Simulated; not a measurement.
Reactions of CH₅FOSSi, SMILES `OC(F)[SiH2]S`.

Computed with an electronic-structure code on PBE0-D4/def2-TZVP structures; ΔE is electronic, products minus reactants. CBS: MP2 limit from def2 TZ/QZ plus the TZ coupled-cluster correction, frozen cores. This one scheme is used for every species. For Se outer-core shells are correlated without core-valence functions, which leaves a few kJ/mol of doubt a bond. Scalar relativity is left out up to krypton. Each species was taken in one conformer, which may not be the lowest.

(1) Order these by ΔE at CCSD(T)/CBS, lowest first. (Best estimate.)
A. `OC(F)[SiH2]S` + `CC[SeH]` → `S[SiH2]C[SeH]` + `CC(O)F`
B. `OC(F)[SiH2]S` + silanol → `[SiH3]O[SiH2]S` + `OCF`
C. `OC(F)[SiH2]S` + `CBCl` → `OC(F)[SiH3]` + `SCBCl`
D. `OC(F)[SiH2]S` + acetylene → `C#C[SiH2]S` + `OCF`
E. `OC(F)[SiH2]S` + HCl → `OC(F)Cl` + `[SiH3]S`
F. `OC(F)[SiH2]S` → `OC(S)[SiH2]F`
G. `OC(F)[SiH2]S` + H₂ → `OC[SiH2]S` + H–F
H. `OC(F)[SiH2]S` → `OCF` + `[SiH]S`

Largest T1 diagnostic: 0.016, for `[SiH]S`.

Results:

(1) B (-33.2 kcal/mol), F (-22.3 kcal/mol), G (-17.8 kcal/mol), D (-13.3 kcal/mol), A (-10.4 kcal/mol), E (+6.7 kcal/mol), C (+30.9 kcal/mol), H (+34.0 kcal/mol).

Wall times of runs on species here (2 to 10 atoms): PBE0-D4/def2-TZVP relaxation (20 runs), 0.15 s to 2 min each; PBE0-D4/def2-TZVP vibrational analysis (17 runs), 0.15 s to 3.9 min each. They ran on 2 to 4 threads of various Arm Neoverse and Intel Xeon processors (where recorded). Some hosts were shared, and the program was a development build.
